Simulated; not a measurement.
`C=N[SiH](O)[GaH2]` + `C[SiH2]Br` → `C=N[SiH](O)Br` + `C[SiH2][GaH2]`  (redistribution)

Gas-phase electronic energies from the program, PBE0-D4/def2-TZVP geometries. CBS: MP2 limit from def2 TZ/QZ plus the TZ coupled-cluster correction, frozen cores. Functionals use def2-TZVPP. B3LYP here is the variant with VWN-RPA as its local correlation; programs differ in this. For Br, Ga outer-core shells are correlated without core-valence functions, which leaves a few kJ/mol of doubt a bond. Scalar relativity is left out up to krypton. One conformer a species, not always the lowest.

Problem. Is it downhill or uphill in electronic energy at CCSD(T)/CBS, and by how much? (An estimate is asked.)

Solution. Computed: Downhill: ΔE = -0.18 eV.

Problem. What do these levels give: r2SCAN-D4, B3LYP-D4, ωB97M-V, PBE, r2SCAN, PBE0, B3LYP, HF/def2-TZVPP, HF/def2-QZVPP, SCS-MP2/def2-QZVPP, HF/CBS(def2), CCSD/CBS(def2)? (Best estimate.)

Solution. The calculation gave: r2SCAN-D4 -0.21, B3LYP-D4 -0.17, ωB97M-V -0.19, PBE -0.19, r2SCAN -0.21, PBE0 -0.20, B3LYP -0.17, HF/def2-TZVPP -0.17, HF/def2-QZVPP -0.17, SCS-MP2/def2-QZVPP -0.17, HF/CBS(def2) -0.17, CCSD/CBS(def2) -0.18 eV.

Largest T1 diagnostic among the species: 0.014.

Wall-clock times of runs on species here (8 to 11 atoms): PBE0-D4/def2-TZVPP single point (4 runs), 1.2 to 6.5 s each on 2 to 4 threads; PBE0-D4/def2-TZVP vibrational analysis (3 runs), 42 s to 3 min each on 2 threads, plus one NVIDIA H100 GPU for one of the runs. They ran on AMD EPYC 7R13 or Arm Neoverse V1 (where recorded). Some hosts and some GPUs were shared, and the program was a development build.
